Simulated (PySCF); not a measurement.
Compound: C8H12NS (charge +1).
Cartesian coordinates in Å at the PBE0-D3(BJ)/def2-SVP level; atoms count from 1:
```xyz
22
C8H12NS angstrom
C      3.1090    0.4150    2.0432
C      2.9658    0.1940    0.8620
C      2.7603   -0.0879   -0.5507
C      1.3498   -0.6469   -0.8463
C      1.1360   -1.9441   -0.2045
N      0.8892   -2.9409    0.3279
C      0.2835    0.3518   -0.3814
S     -1.4074   -0.3168   -0.5106
C     -1.7517   -0.9711    1.1289
C     -2.3910    1.1866   -0.5371
H      3.2764    0.6084    3.0886
H      3.5064   -0.8157   -0.9077
H      2.9067    0.8265   -1.1501
H      1.2603   -0.8007   -1.9347
H      0.2954    1.2444   -1.0243
H      0.4573    0.6581    0.6630
H     -2.8084   -1.2730    1.1286
H     -1.5543   -0.2073    1.8930
H     -1.1158   -1.8567    1.2665
H     -2.1182    1.8457    0.2983
H     -3.4445    0.8820   -0.4689
H     -2.2189    1.6762   -1.5054
```

Method used: PBE0-D3(BJ)/def2-SVP geometry optimisation, gas phase in PySCF.

Masses are those of the commonest isotopes; rigid-rotor values at the optimised geometry. The values belong to one conformer with, in the numbering `[CH:1]#[C:2][CH2:3][C@@H:4]([C:5]#[N:6])[CH2:7][S+:8]([CH3:9])[CH3:10]`, C2–C3–C4–C5 -64°, C3–C4–C7–S8 -173°, C4–C7–S8–C9 95°.

Task: Give the principal moments of inertia and the rotational constants in MHz.

Result: Ia = 304.60, Ib = 708.37, Ic = 788.20 u·Å²; 505379 MHz·u·Å²/I gives A = 1659, B = 713.4, C = 641.2 MHz.

Task: Classify the top.

Result: An asymmetric top. Ray's parameter κ = (2B − A − C)/(A − C) = -0.858; −1 is the prolate and +1 the oblate limit.

Task: What does the inertial defect say?

Result: Not planar: Δ = Ic − Ia − Ib = -224.78 u·Å². For a rigid frame Δ = −2 Σ m c², so Σ m c² = 112.39 u·Å² lies off the ab plane: 28.09 from hydrogen and 84.30 from heavier atoms. The atom farthest from that plane is 2.49 Å away.

Task: Give the other two planar moments, Paa and Pbb, and the rms extents of the mass along the axes.

Result: Paa = Σ m a² = (Ib + Ic − Ia)/2 = 595.98 and Pbb = Σ m b² = (Ia + Ic − Ib)/2 = 192.21 u·Å². With the mass M = 154.07 u, the rms extents √(P/M) along a, b and c are 1.97, 1.12, 0.85 Å.

Task: List the rotational levels J(Ka,Kc) to J = 4 (MHz).

Result: Above 0(0,0):
J = 1: 1(0,1) 1355, 1(1,1) 2300, 1(1,0) 2373
J = 2: 2(0,2) 4060, 2(1,2) 4937, 2(1,1) 5154, 2(2,1) 7991, 2(2,0) 7995
J = 3: 3(0,3) 8108, 3(1,3) 8890, 3(1,2) 9324, 3(2,2) 12055, 3(2,1) 12075, 3(3,1) 16967, 3(3,0) 16967
J = 4: 4(0,4) 13487, 4(1,4) 14157, 4(1,3) 14878, 4(2,3) 17470, 4(2,2) 17529, 4(3,2) 22393, 4(3,1) 22394, 4(4,1) 29259, 4(4,0) 29259

Task: Predict some low-J microwave lines.

Result: The dipole components (about the centre of mass, as the species is charged) are |μa| = 6.23 D, |μb| = 4.80 D, |μc| = 0.25 D. The squared components, which scale the intensities, stand as 1.00 : 0.59 : 0.00 (a : b : c). Some lines, for components of 0.1 D or more:

| type | branch | J(Ka,Kc) | MHz | lower level (cm⁻¹) |
| --- | --- | --- | --- | --- |
| c | Q | 3(1,3) ← 3(0,3) | 782 | 0.270 |
| c | Q | 2(1,2) ← 2(0,2) | 877 | 0.135 |
| b | R | 3(1,2) ← 2(2,1) | 1333 | 0.267 |
| b | R | 1(1,1) ← 0(0,0) | 2300 | 0.000 |
| c | R | 1(1,0) ← 0(0,0) | 2373 | 0.000 |
| a | R | 2(0,2) ← 1(0,1) | 2705 | 0.045 |
| b | Q | 3(2,1) ← 3(1,2) | 2751 | 0.311 |
| a | R | 2(1,1) ← 1(1,0) | 2781 | 0.079 |
| b | R | 3(0,3) ← 2(1,2) | 3171 | 0.165 |
| a | R | 3(1,3) ← 2(1,2) | 3953 | 0.165 |
| a | R | 3(0,3) ← 2(0,2) | 4048 | 0.135 |
| b | Q | 3(3,0) ← 3(2,1) | 4892 | 0.403 |
| c | R | 3(1,2) ← 2(0,2) | 5264 | 0.135 |
| b | R | 2(2,1) ← 1(1,0) | 5619 | 0.079 |
| c | R | 2(2,0) ← 1(1,0) | 5623 | 0.079 |
| b | R | 3(2,2) ← 2(1,1) | 6901 | 0.172 |
| c | R | 3(2,2) ← 2(1,2) | 7118 | 0.165 |

Task: Estimate the classical rotational partition function at 50 K, 200 K and 298.15 K.

Result: Point group C1, symmetry number σ = 1; q = (√π/σ)·√((kT/h)³/(ABC)), k/h = 20836.6 MHz/K: 68400 at 50 K, 547000 at 200 K, 996000 at 298.15 K.

No frequency check. Constants of a rigid frame at the computed geometry: no zero-point averaging, no centrifugal distortion. A rigid rotor knows nothing of internal rotation, which can split or shift real lines. Quadrupole hyperfine structure (14N) is left out.

The run took about 5 min of CPU time (one thread, shared machine). That covers the optimisation of the geometry.
